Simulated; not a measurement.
Input:

Input:
```yaml
crystal:
  periodic: [false, false, false]
  atoms:
    - {symbol: Zn, position_ang: [-0.04728173, -0.00765725, 0.00429104]}
    - {symbol: H, position_ang: [0.95090284, -1.33051051, 0.01937606]}
    - {symbol: H, position_ang: [0.46754920, 1.56022813, -0.14810737]}
basis:
  gaussian:
    orbitals: def2-SVP
total_charge: -1
magnetization: {spin_polarized: true, initial_magnetization: 1}
correlation: {method: ccsd_t, electrons: outside_noble_gas}
```

Task: Predict the final energy.

Result: -1778.93495 Eh (CCSD(T)/def2-SVP). The basis has 41 functions.

The spin state was set by rule; other spins were not relaxed.
